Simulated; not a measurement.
Species: Ds. Configuration: [Rn] 5f14 6d9.25 7s0.75 (fractional occupations, a model configuration).

Calculated with a radial shooting solver on a logarithmic mesh with Libxc functionals: Dirac Kohn-Sham, PBE, spin-unpolarised, spherical densities, finite nucleus; open shells are shared between the two j in proportion to 2j + 1; Fermi nuclear charge, rms radius 6.05 fm (estimated from 0.836 A^(1/3) + 0.57 fm).

Energy parts (eV):
part                       energy
total                 -1226196.46
kinetic                1715046.13
electron-nucleus      -3363410.74
Hartree                 440607.27
exchange-correlation    -18439.12

Orbitals (lengths in bohr, moments of r in powers of bohr; <r^-3> diverges for s and p1/2; r(90%) holds 90 % of the orbital's charge):
orbital  occ.  eigenvalue (eV)  <r^-3>      <r^2>  r(90%)  small-component weight
1s1/2       2        -182190.9       -  0.0001504  0.0193                1.96e-01
2s1/2       2        -36678.64       -   0.002141  0.0673                4.83e-02
2p1/2       2        -35721.15       -   0.001388  0.0569                4.89e-02
2p3/2       4        -25936.77   69090   0.002537  0.0743                3.74e-02
3s1/2       2        -9767.615       -    0.01411   0.164                1.69e-02
3p1/2       2        -9297.500       -    0.01234   0.156                1.70e-02
3p3/2       4        -6942.512   18610    0.01831   0.188                1.36e-02
3d3/2       4        -6200.747    3368    0.01342   0.167                1.35e-02
3d5/2       6        -5788.900    2277    0.01495   0.175                1.28e-02
4s1/2       2        -2752.610       -    0.06356   0.340                6.56e-03
4p1/2       2        -2523.272       -    0.06174   0.338                6.49e-03
4p3/2       4        -1857.621    5407    0.08598   0.396                5.17e-03
4d3/2       4        -1499.048   953.7    0.08191   0.394                4.94e-03
4d5/2       6        -1389.398   622.0    0.08887   0.409                4.67e-03
4f5/2       6        -918.2483   168.1    0.07670   0.393                4.31e-03
4f7/2       8        -886.2486   152.8    0.07977   0.400                4.20e-03
5s1/2       2        -693.8067       -     0.2481   0.663                2.45e-03
5p1/2       2        -592.4015       -     0.2582   0.680                2.34e-03
5p3/2       4        -405.0961    1513     0.3571   0.799                1.81e-03
5d3/2       4        -256.9840   239.0     0.4076   0.865                1.57e-03
5d5/2       6        -230.1752   152.4     0.4437   0.903                1.46e-03
5f5/2       6         -57.5517   29.22     0.6487    1.13                1.02e-03
5f7/2       8         -52.1960   25.99     0.6824    1.16                9.82e-04
6s1/2       2        -116.6750       -      1.068    1.38                6.96e-04
6p1/2       2         -81.4519       -      1.241    1.50                6.01e-04
6p3/2       4         -45.0148   270.8      1.898    1.87                3.97e-04
6d3/2     3.7          -7.0789   22.80      4.031    2.85                1.97e-04
6d5/2    5.55          -4.6965   12.75      5.017    3.21                1.62e-04
7s1/2    0.75          -7.9122       -      8.108    3.95                8.78e-05
7p1/2       0          -2.2575       -      16.16    5.78                4.26e-05

The highest occupied level is 6d5/2 at -4.697 eV. Summed over all electrons, <r^2> = 79.98 bohr^2, which gives a Langevin (diamagnetic) susceptibility term of -63.3 x 10^-6 cm^3/mol.

Run time: the run behind this took 0.21 s on one thread (processor not recorded).
